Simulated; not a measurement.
cis-Mo(NH3)2(CO)4 (C4H6MoN2O4), relaxed as a triplet with UKS PBE-D4/def2-SVP, starting from the PBE-D4/def2-SVP geometry of the neutral singlet. Force threshold 0.03 eV/Å.

In the def2 sets Mo takes a core potential; there is no spin–orbit coupling. The name describes the singlet; other states may take another shape. At PBE-D4/def2-SVP a singlet of charge 0 lies 2.20 eV below the triplet, each at its own geometry.

Start:

```csv
atom,x (Å),y (Å),z (Å)
Mo1,0.155,-0.394,-0.057
N2,-0.710,0.874,1.718
H3,-0.175,0.618,2.558
H4,-1.691,0.648,1.926
H5,-0.651,1.900,1.647
C6,0.881,-1.402,-1.572
O7,1.316,-2.006,-2.481
N8,-0.229,1.508,-1.377
H9,-0.573,1.180,-2.288
H10,0.635,2.030,-1.570
H11,-0.920,2.194,-1.043
C12,0.443,-1.958,1.088
O13,0.615,-2.895,1.774
C14,-1.666,-1.170,-0.516
O15,-2.672,-1.702,-0.787
C16,2.060,0.171,0.375
O17,3.182,0.404,0.605
```

| step | energy (eV) | largest force component (eV/Å) | SCF passes |
| --- | --- | --- | --- |
| 1 | -17244.3755 | 0.976 | 33 |
| 2 | -17244.5678 | 0.608 | 38 |
| 3 | -17244.6508 | 0.585 | 32 |
| 4 | -17244.6982 | 0.586 | 32 |
| 5 | -17244.7131 | 0.316 | 25 |
| 6 | -17244.7201 | 0.173 | 26 |
| 7 | -17244.7220 | 0.068 | 25 |
| 8 | -17244.7227 | 0.034 | 25 |
| 9 | -17244.7232 | 0.029 | 25 |

Force components are those of the run's own axes.

End:

```csv
atom,x (Å),y (Å),z (Å)
Mo1,0.2349,-0.5973,-0.0856
N2,-0.6743,0.8970,1.6290
H3,-0.3633,0.4415,2.4983
H4,-1.7029,0.9237,1.6746
H5,-0.3383,1.8705,1.6793
C6,0.8967,-1.3518,-1.8191
O7,1.3258,-1.9821,-2.7140
N8,-0.2608,1.4779,-1.2883
H9,-0.3104,1.1573,-2.2657
H10,0.4957,2.1764,-1.2565
H11,-1.1457,1.9742,-1.1036
C12,0.4217,-1.9944,1.3378
O13,0.6155,-2.9430,2.0048
C14,-1.6579,-1.2165,-0.4868
O15,-2.7563,-1.5537,-0.7107
C16,2.0818,0.1378,0.3332
O17,3.1377,0.5824,0.5731
```

By distances, no bond broke or formed. The bond that changes most is Mo1–N8, from 2.35 to 2.45 Å (atoms count from 1).

No frequencies were taken in this run, so the end may be a saddle point.

It took 40 s on 2 threads of AMD EPYC 7R13 on a shared host and a share (18 GiB) of an NVIDIA H100 80GB HBM3, peak host memory 0.87 GiB.
